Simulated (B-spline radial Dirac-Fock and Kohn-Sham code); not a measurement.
## 2s emission of Cm

System: the free curium atom in the configuration [Rn] 5f7 6d1 7s2.

Model: a relativistic independent-particle model: LDA orbitals of the hole state, radiative multipoles to third order, Auger rates from the Coulomb interaction with a continuum orbital, Dirac-Fock energies. Program: a B-spline atomic structure program.

```tsv
line	multipole	energy (eV)	rate (s⁻¹)	share (%)	tabulated share (%)
L1-L3	E1	5562.2	3.23e+14	6.95	6.98
Lβ4	E1	18585.1	1.65e+15	35.6	35.7
Lβ3	E1	19685.0	1.29e+15	27.7	27.6
L1-M4	E2	20304.8	8.38e+13	1.80	1.81
L1-M5	E2	20519.8	1.24e+14	2.68	2.68
Lγ2	E1	23022.9	4.51e+14	9.72	9.77
Lγ3	E1	23318.4	4.13e+14	8.89	8.88
L1-N4	E2	23607.5	1.45e+13	0.312	0.320
L1-N5	E2	23661.0	2.34e+13	0.503	0.515
L1-O2	E1	24217.4	1.16e+14	2.49	2.48
Lγ4	E1	24289.8	1.08e+14	2.33	2.30
L1-O4	E2	24402.5	2.83e+12	0.0608	–
L1-O5	E2	24413.5	4.61e+12	0.0992	–
L1-P2	E1	24501.0	2.07e+13	0.446	–
L1-P3	E1	24513.3	1.76e+13	0.378	–
```

The listed lines hold 100.0 % of the radiative rate. The radiative width is 3.06 eV in the length form and 3.08 eV in the velocity form; the two differ because the transition energies are not eigenvalue differences of the potential that gave the orbitals. Tabulated shares: Scofield radiative rates as tabulated in xraylib 4.2.

Values without a named source are computed, but for edge energies of neutral atoms, which are taken from tables.
